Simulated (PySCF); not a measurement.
**Ionisation energy of U⁸²⁺ by level of theory**

U⁸²⁺ [Ne] (1S) → U⁸³⁺ [He] 2s2 2p5 (2P), as a difference of total energies. Calculation: PySCF 2.14, in an uncontracted even-tempered set (17 s from 70 bohr⁻², ratio 2.2; 10 p from 91 bohr⁻², ratio 2.2; 5 d from 350 bohr⁻², ratio 2.4; 5 f from 520 bohr⁻², ratio 2.4; 4 g from 780 bohr⁻², ratio 2.4); no relativity, point nucleus. Correlated levels: nothing frozen; virtual orbitals above 40 to 60 times the deepest correlated orbital energy dropped. The calculations carry no spin-orbit coupling.

```
                 method  ionisation energy (eV)
                    UHF                 24810.8
                    LDA                 24801.3
                    PBE                 24803.6
                   PBE0                 24805.9
                 r2SCAN                 24811.2
                r2SCANh                 24811.4
                    M06                 24812.9
    MP2 (all electrons)                 24812.5
SCS-MP2 (all electrons)                 24812.3
```

A first-order spin-orbit estimate (lowest level to lowest level, LS coupling) adds -720.3 eV.

All relativistic terms are absent from these numbers, so their closeness to the reference says little about the methods.

For comparison: 25260 ± 170 eV (theoretical estimate listed by NIST; NIST Atomic Spectra Database, ionization energies).
